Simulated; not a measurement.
Question: Fm XCVII, 4 electrons, occupied as [He] 2s2. All-electron calculation, Dirac Kohn-Sham, BLYP, spin-unpolarised, spherical densities, finite nucleus; Fermi nuclear charge, rms radius 5.89 fm (estimated from 0.836 A^(1/3) + 0.57 fm). Program: a radial shooting solver on a logarithmic mesh with Libxc functionals. Some entries of the table are withheld. Estimate them.

orbital  occ.  eigenvalue (Ry)  <1/r> (bohr^-1)
1s1/2       2        -11516.10              (1)
2s1/2       2              (2)            38.56
2p1/2       0        -2908.490              (3)
2p3/2       0        -2436.190              (4)
3s1/2       0              (5)            15.25
3d3/2       0        -1083.615            11.69
3d5/2       0        -1052.104            10.98

Answer: 
(1) 1s1/2 <1/r> (bohr^-1): 143.8
(2) 2s1/2 eigenvalue (Ry): -2932.135
(3) 2p1/2 <1/r> (bohr^-1): 38.58
(4) 2p3/2 <1/r> (bohr^-1): 26.22
(5) 3s1/2 eigenvalue (Ry): -1237.284

Timing: the calculation behind this took 0.04 s (wall time) on one thread of Intel Xeon Platinum 8375C. The host was shared with other jobs.
